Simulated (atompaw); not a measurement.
**Plane-wave convergence, PAW (atompaw) potential for P**

atompaw 4.2.0.5 input, output lines left out:

```
P 15
GGA-PBESOL loggrid 1500 logderivrange -3 5 201
3 3 0 0 0 0
3 1 3
0 0 0
c
c
v
c
v
2
2.00 1.75 1.75 1.80
y
1.5
n
y
0.7
n
y
0.05
n
custom rrkj gramschmidtortho sinc
bessel
2.00
1.85
2.00
2.00
2.00
```

The pseudo-atom Hamiltonian at the reference potential is diagonalised in spherical Bessel functions j_l(qr) that vanish at 20 bohr, with q² up to the cutoff. All-electron valence levels (Ry): 3s -1.0174, 3p -0.4035.

**Question.** How do the lowest levels (Ry) of each channel move with the cutoff, and are there ghosts?

**Answer.**

```tsv
cutoff (Ry)	s #1	p #1	d #1	f #1	Σ f·Δε (mRy)
8	-1.0169	-0.3868	0.0652	0.1143	51.6
10	-1.0172	-0.3962	0.0651	0.1143	22.8
12	-1.0173	-0.4006	0.0650	0.1143	9.2
15	-1.0174	-0.4030	0.0650	0.1143	2.0
18	-1.0174	-0.4034	0.0649	0.1143	0.6
21	-1.0174	-0.4035	0.0649	0.1143	0.2
25	-1.0174	-0.4035	0.0649	0.1143	0.2
400	-1.0175	-0.4036	0.0649	0.1143	0.0
```

Result: no extra level below or beside the all-electron valence levels (s, p, d, f tested); 10 mRy is reached at 12 Ry and 1 mRy at 18 Ry.

Cost: the atompaw run behind this took 0.67 s of wall time on one thread (processor not recorded).
